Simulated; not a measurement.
Species: ethyl(propyl)silane, C5H14Si (charge 0, singlet). 
Coordinates optimised at B3LYP-D3(BJ)/def2-TZVP:
```
C
H 1 1.0954
H 1 1.0955 2 105.71
C 1 1.5336 2 109.79 3 118.32
H 4 1.0943 1 109.59 2 -179.08
H 4 1.0946 5 105.90 1 118.02
C 4 1.5269 5 109.15 6 117.60
H 7 1.0921 4 111.56 5 -57.60
H 7 1.0926 8 107.89 4 122.05
H 7 1.0927 8 107.88 9 115.92
Si 1 1.8827 2 108.34 3 -116.30
H 11 1.4876 1 109.43 2 -58.80
H 11 1.4877 12 107.98 1 -118.84
C 11 1.8834 12 109.32 13 -118.80
H 14 1.0942 11 108.21 12 59.33
H 14 1.0944 15 105.80 11 116.14
C 14 1.5338 15 110.13 16 118.95
H 17 1.0921 14 111.65 15 -57.05
H 17 1.0921 18 107.36 14 122.42
H 17 1.0924 18 107.51 19 115.17
```

Wanted: atomisation energy (electronic, to ground-state atoms); the coupled-cluster value holds the core correlation from cc-pwCVTZ, in eV. Correlated levels leave the core frozen unless marked. UHF or UKS for open shells. No spin-orbit coupling. No relativistic terms. CBS marks a two-point X^-3 extrapolation of the correlation energy; Hartree-Fock from the larger set. The bracket is a focal-point correction in the basis named.

Level to compare with: RI-MP2/CBS(aug-cc-pV(T+d)Z,aug-cc-pV(Q+d)Z)+[CCSD(T)-MP2]/aug-cc-pV(T+d)Z plus the core term, 78.81 eV. It is a level with limits of its own, and the differences hold the functionals' basis error too.

Problem. Rank these functionals by how close they come to RI-MP2/CBS(aug-cc-pV(T+d)Z,aug-cc-pV(Q+d)Z)+[CCSD(T)-MP2]/aug-cc-pV(T+d)Z, closest first: PBE0/def2-TZVPD; LC-wPBE/def2-TZVPD; BHLYP/def2-TZVPD.

Solution. PBE0/def2-TZVPD (global hybrid, 78.36 eV, difference -0.45), LC-wPBE/def2-TZVPD (range-separated hybrid, 78.21 eV, difference -0.60), BHLYP/def2-TZVPD (global hybrid, 76.68 eV, difference -2.13)
